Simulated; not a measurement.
Consider the redistribution: `O[SiH](Cl)[GeH2][Cl]` + `C=C[SiH](C)O` → `C=C[Si@H](O)[Si@@H](O)Cl` + `[CH3][GeH2][Cl]`.

Isolated molecules relaxed with PBE0-D4/def2-TZVP; ΔE leaves out vibrations. CCSD(T)/CBS adds triple-zeta CCSD(T) − MP2 to the extrapolated MP2 energy (def2 sets, frozen cores). DFT in def2-TZVPP. For Ge outer-core shells are correlated without core-valence functions, which leaves a few kJ/mol of doubt a bond. Scalar relativity is left out up to krypton. Each species was taken in one conformer, which may not be the lowest.

`O[SiH](Cl)[GeH2][Cl]`:

```xyz
9

O    -0.388    0.280   -1.928
Si   -0.657    0.827   -0.416
Cl    0.317    2.598   -0.041
Ge    0.252   -0.789    1.091
Cl    1.890   -1.569   -0.123
H     0.444   -0.183   -2.073
H    -2.107    1.080   -0.293
H     0.892   -0.247    2.376
H    -0.644   -1.998    1.405
```

`C=C[SiH](C)O`:

```xyz
13

C     0.967    0.929   -1.818
C     0.803    0.912   -0.497
Si    0.260   -0.601    0.442
C    -1.132   -0.151    1.600
O    -0.165   -1.805   -0.607
H     1.275    1.821   -2.356
H     0.807    0.038   -2.419
H     0.989    1.836    0.052
H     1.397   -1.163    1.217
H    -0.806    0.614    2.310
H    -1.462   -1.022    2.171
H    -1.991    0.249    1.054
H    -0.941   -1.657   -1.149
```

`C=C[Si@H](O)[Si@@H](O)Cl`:

```xyz
14

C    -0.129   -1.926    1.418
C    -0.321   -1.884    0.103
Si   -0.437   -0.315   -0.874
O     0.483   -0.523   -2.232
Si    0.354    1.520    0.363
O     0.481    2.746   -0.726
Cl   -0.998    2.011    1.855
H    -0.094   -2.863    1.967
H    -0.006   -1.027    2.017
H    -0.439   -2.826   -0.431
H    -1.852   -0.025   -1.252
H     0.487    0.196   -2.866
H     1.642    1.329    1.084
H     0.830    3.588   -0.427
```

`[CH3][GeH2][Cl]`:

Z-matrix (Å, degrees):
```
C
Ge 1 1.940
H 1 1.090 2 109.8
H 1 1.090 2 109.8 3 120.0
H 1 1.092 2 109.9 3 -120.0
Cl 2 2.165 1 107.5 3 -59.9
H 2 1.536 1 112.8 3 56.8
H 2 1.536 1 112.8 3 -176.6
```

Problem. Is it downhill or uphill in electronic energy at CCSD(T)/CBS, and by how much? (Best estimate.)

Solution. The program gave: Uphill: ΔE = +32.0 kJ/mol.

Problem. What do these levels give: ωB97X-V, ωB97M-V, SCS-MP2/def2-TZVPP, CCSD(T)/def2-TZVPP, HF/def2-QZVPP, SCS-MP2/def2-QZVPP? (An estimate is asked.)

Solution. The calculation gave: ωB97X-V 30.6, ωB97M-V 37.3, SCS-MP2/def2-TZVPP 28.9, CCSD(T)/def2-TZVPP 29.3, HF/def2-QZVPP 28.8, SCS-MP2/def2-QZVPP 30.1 kJ/mol.

Largest T1 diagnostic among the species: 0.012.

Wall-clock times of runs on species here (8 to 14 atoms): PBE0-D4/def2-TZVPP single point (4 runs), 1.9 to 5.5 s each on 2 to 4 threads, plus one NVIDIA H100 GPU for one of the runs; wB97M-V/def2-TZVPP single point (4 runs), 3.6 to 21 s each on 2 to 4 threads, plus one NVIDIA H100 GPU for one of the runs; PBE0-D4/def2-TZVP relaxation (4 runs), 16 to 52 s each on 2 to 4 threads, plus one NVIDIA H100 GPU for one of the runs; PBE0-D4/def2-TZVP vibrational analysis (3 runs), 1.7 to 5.1 min each on 2 to 4 threads. They ran on AMD EPYC 7R13 or Intel Xeon Platinum 8488C (where recorded). Some hosts and some GPUs were shared, and the program was a development build.
